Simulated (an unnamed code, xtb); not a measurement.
One start relaxed at several levels (xtb for GFN2-xTB, else the unnamed code in def2-TZVP; the unnamed code runs restricted): C2H9NSi (intended: SMILES C[C@H](N)[SiH3]), bond Si4-H12 stretched by 1.4 A.

```xyz
13

C      1.0939    -1.0751     0.3218
C      0.1404     0.1191     0.3704
N     -1.0875    -0.2434     1.0757
Si    -0.2739     0.6766    -1.3766
H      0.6149    -1.9371    -0.1908
H      1.3695    -1.3824     1.3529
H      2.0263    -0.8025    -0.2176
H      0.6409     0.9626     0.8959
H     -1.6860     0.6114     1.1524
H     -0.8378    -0.5043     2.0575
H     -0.9368    -0.4203    -2.0975
H     -2.0272     2.9465    -1.2654
H      0.9632     1.0489    -2.0790
```
Charge 0, spin multiplicity 1.

Bonds are judged by distance (1.2 times the sum of covalent radii, 1.32 for bridging hydrogen, 1.5 where pieces are held stiffly; atoms across a flat four-ring of two O, N, S or halogen bridges, and doubly bridged s-block atoms, are not joined).

| level | first stationary point | lowering from it (kcal/mol) | final structure | point group | C–C bonds (Å) | C–N bonds (Å) | C–Si bonds (Å) | lowest mode (cm⁻¹) | rough cost (core-s, shared machine) |
|---|---|---|---|---|---|---|---|---|---|
| GFN2-xTB | minimum | 0.0 | same bonds | C1 | 1.524 | 1.463 | 1.914 | 111 | - |
| B3LYP (VWN5)-D3(BJ) | minimum | 0.0 | same bonds | C1 | (withheld) | (withheld) | (withheld) | (withheld) | 400 |

Problem. Estimate the withheld B3LYP (VWN5)-D3(BJ) entries.

Solution. 
- B3LYP (VWN5)-D3(BJ), C–C bonds (Å): 1.528
- B3LYP (VWN5)-D3(BJ), C–N bonds (Å): 1.472
- B3LYP (VWN5)-D3(BJ), C–Si bonds (Å): 1.895
- B3LYP (VWN5)-D3(BJ), lowest mode (cm⁻¹): 155

GFN2-xTB: Another start of this set ends 16.0 kcal/mol lower at this level (C[SiH](C)N; Cs).
B3LYP (VWN5)-D3(BJ): Another start of this set ends 43.5 kcal/mol lower at this level (C[SiH](C)N; Cs).
